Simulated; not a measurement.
`C#[C][Ti]([Cl])([Cl])[Cl]` + `CS[SiH2]S` → `C[S][Ti]([Cl])([Cl])[Cl]` + `C#C[SiH2]S`  (redistribution)

Computed with an electronic-structure code on PBE0-D4/def2-TZVP structures; ΔE is electronic, products minus reactants. CCSD(T)/CBS is the MP2 limit (def2-TZVPP, def2-QZVPP) plus CCSD(T) − MP2 in def2-TZVPP, frozen cores. Functionals use def2-TZVPP. For Ti outer-core shells are correlated without core-valence functions, which leaves a few kJ/mol of doubt a bond. Scalar relativity is left out up to krypton. Each species was taken in one conformer, which may not be the lowest.

```json
{"level": "BLYP", "ΔE (kJ/mol)": "-46.6"}
{"level": "r2SCAN0", "ΔE (kJ/mol)": "-45.8"}
```

**Question.** What does CCSD(T)/CBS give? (Estimate.)

**Answer.** Computed: -51.3 kJ/mol. The listed levels differ from it by 4.7, 5.5 kJ/mol.

**Question.** What do rigid-rotor, harmonic-oscillator terms from PBE0-D4/def2-TZVP frequencies (298.15 K, 1 bar) make of the CCSD(T)/CBS value? (An estimate is asked.)

**Answer.** The calculation gave: ΔZPE = +0.2 kJ/mol, ΔH = -50.5 kJ/mol, ΔS = 18 J/(mol·K), ΔG = -55.8 kJ/mol. Modes under 50 cm⁻¹ make the entropy rough.

Largest T1 diagnostic among the species: 0.026, so the coupled-cluster value is less sure than usual.

In def2-TZVPP, CCSD(T) changes the Hartree–Fock value by −13.8 kJ/mol (the triples alone add −6.2 kJ/mol) and MP2 changes it by −24.0 kJ/mol. Leaving LDA and LC-ωPBE aside and taking each functional with its dispersion term where it has one, the values, not all of them listed here, spread over 11.5 kJ/mol, from B2PLYP to ωB97X-V. LDA lies −4.6 kJ/mol from PBE without D4.

CCSD(T)/CBS has its own doubt, a few kJ/mol and more with outer-core shells, so smaller differences from it don't rank the levels.

Wall-clock times of runs on species here (7 to 10 atoms): LC-wPBE/def2-TZVPP single point (4 runs), 3 to 4.7 s each; PBE0-D4/def2-TZVPP single point (4 runs), 3.2 to 6.5 s each; wB97X-V/def2-TZVPP single point (4 runs), 9 to 15 s each; PBE0-D4/def2-TZVP relaxation (4 runs), 22 to 43 s each; PBE0-D4/def2-TZVP vibrational analysis (4 runs), 2 to 3.7 min each; CCSD(T)/def2-TZVPP single point (4 runs), 66 s to 6.3 min each. They ran on 2 to 8 threads of various AMD EPYC and Arm Neoverse processors. The hosts were shared, so the times are rough. The program was a development build.
